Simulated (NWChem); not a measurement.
# CH7BO; SMILES of its parts BC.O

```xyz
10

B      0.7313     0.1552     0.0116
H      1.4083    -0.0249    -0.9707
H      1.3034    -0.0359     1.0635
C     -0.3237     1.3500    -0.0283
H     -1.0246     1.3630     0.8210
H     -0.9163     1.3811    -0.9521
H      0.2267     2.3006     0.0244
O     -0.2783    -1.3105    -0.0764
H     -0.8240    -1.3185     0.7295
H      0.3387    -2.0578     0.0078
```
Atoms are numbered in this order, from 1.

Results from NWChem. Geometry: optimised at B3LYP/6-31G* (spherical d). Level B3LYP/def2-SVP: energy and gradient on several grids; changes count from the extra-fine grid, which is no exact limit either.

Problem. Which is the coarsest grid (xcoarse; xfine; fine; coarse; medium) from which on the energy stays within 500 μHa and each gradient component within 500 μHa/bohr of xfine?

Solution. coarse.
```tsv
grid	size of the energy change (μHa)	largest change of a gradient component (μHa/bohr)	time, medium = 1 (rough)
xcoarse	1000	3000	about 1
coarse	< 10	100	about 1
medium	< 10	< 30	about 1
fine	< 10	< 30	about 1
xfine	< 10	< 30	3
```
